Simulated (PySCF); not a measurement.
At₂⁺: from constants to spectrum

UHF-CCSD(T) constants of At₂⁺, ²Πg (doublet), unpaired electrons π ↑ (PySCF, scalar-relativistic core potentials, basis sets At cc-pVDZ-PP with ECP60; masses 209.9871 and 209.9871 u):

| Item | Value |
| --- | --- |
| ωe | 161.1 cm⁻¹ |
| ωexe | 0.318 cm⁻¹ |
| Be | 0.019877 cm⁻¹ |
| αe | 4.41e-05 cm⁻¹ |
| De to At⁺ + At | 2.04 eV |

Problem. What force constant and bond length do these constants imply?

Solution. Reduced mass μred = 104.99 u; k = 5.8918×10⁻⁷·μred·ωe² (u, cm⁻¹, mdyn/Å) = 1.61 mdyn/Å; Re = √(16.8576/(μred·Be)) (u, cm⁻¹, Å) = 2.842 Å.

Problem. Estimate the centrifugal constant D from the Kratzer relation and find the Dunham coefficient a1.

Solution. D = 4Be³/ωe² = 1.21e-09 cm⁻¹; a1 = −1 − αeωe/(6Be²) = -4.00.

Correlated steps freeze 8 core orbitals. Correlated levels converge slowly with the basis: in double zeta they bind strong bonds too weakly, by up to about 1 eV, and carry superposition errors of some tenths. These are scalar-relativistic numbers at best; spin–orbit coupling would shift them, the dissociation energy most. The state is the lowest determinant that a PBE0 search found; another state may lie lower at other levels.
